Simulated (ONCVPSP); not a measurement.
## polonium: one change to an ONCV potential, before and after

Po, optimised norm-conserving Vanderbilt (ONCV), made with ONCVPSP 4.0.1 (PBEsol, scalar-relativistic). Core [Kr] 4d10 4f14 5s2, reference 5p6 5d10 6s2 6p2 (charge +2). Waves: 6s: rc 1.90 bohr, ncon 3, nbas 6, qcut 2.8 1/bohr, 1 projector; 5p+6p: rc 1.25 bohr, ncon 4, nbas 8, qcut 12.8 1/bohr, 2 projectors; 5d: rc 1.25 bohr, ncon 4, nbas 7, qcut 6.6 1/bohr, 2 projectors, debl 0.5 Ha. Local part: polynomial inside 1.05 bohr (lpopt 5, dvloc0 1 Ha). Core correction: Teter function, fcfact 5, rcfact 1.7.

In the d channel the program set the typed energies aside and used -1.892, 0.250 Ha.

All-electron outer shells of the reference configuration (PBEsol, scalar-relativistic, ld1.x):

| shell | level (eV) | outermost node (bohr) | outermost maximum (bohr) |
| --- | --- | --- | --- |
| 4f | -191.63 | – | 0.34 |
| 5s | -190.32 | 0.43 | 0.76 |
| 5p | -124.53 | 0.47 | 0.83 |
| 5d | -51.48 | 0.50 | 0.99 |
| 6s | -34.07 | 0.95 | 1.77 |
| 6p | -21.22 | 1.10 | 2.16 |

Change: local potential polynomial inside 1.05 bohr (lpopt 5, dvloc0 -1.5 Ha).

Cutoffs: the cutoffs (Ha) at which the residual kinetic energy of the hardest occupied pseudo-wave falls to 1 and 0.1 mHa per electron; they do not see the model core or the augmentation charge, which bear on the density cutoff. Errors are all-electron minus pseudo energies relative to the spin-unpolarised reference configuration.

Question: What does the change do?

Answer: The potential gets neither clearly harder nor softer (53 Ha and 89 Ha → 53 Ha and 89 Ha); both files keep a bound ghost (s); the lowest positive-energy flag moves from s at 2.5 eV to none; of the 4 tests that both files solve, the error grows in 0 and shrinks in 2 by more than 15 % and 0.3 meV (median size 10.5 → 8.7 meV).

```tsv
quantity	base	changed
cutoff, loose	53 Ha	53 Ha
cutoff, tight	89 Ha	89 Ha
bound ghosts	s	s
GHOST(+) flags under 300 eV	s at 2.5 eV	none
error for 5p6 5d10 6s2 6p4, meV [ΔE -26.30 eV]	+15	+17
error for 5p6 5d10 6s2 6p3, meV [ΔE -17.05 eV]	+9.0	+10
error for 5p6 5d10 6s2 6p1, meV [ΔE 25.57 eV]	-8.8	-6.2
error for 5p6 5d9 6s2 6p5, meV [ΔE 3.01 eV]	-12	+7.3
s: phases at 1.93 bohr within 0.05 rad from the reference energy up to (Ha; the scan ends near 5)	-0.4	-0.8
p: phases at 1.27 bohr within 0.05 rad from the reference energy up to (Ha; the scan ends near 5)	to the end of the scan	to the end of the scan
d: phases at 1.27 bohr within 0.05 rad from the reference energy up to (Ha; the scan ends near 5)	to the end of the scan	to the end of the scan
rms error of d²Exc/dni dnj with the model core, mHa	2.23	2.23
```

 A true bound ghost makes a file unfit for plane-wave use even where its test errors are small: the radial tests pick states by their node count and pass the ghost by.

The phases are scanned on a grid, which can step over a narrow ghost, so a range of agreement may be shorter than given.

Of two timed runs behind this, the shorter needed 5.4 s of wall time and the longer 5.9 s, on one thread (processor not recorded).
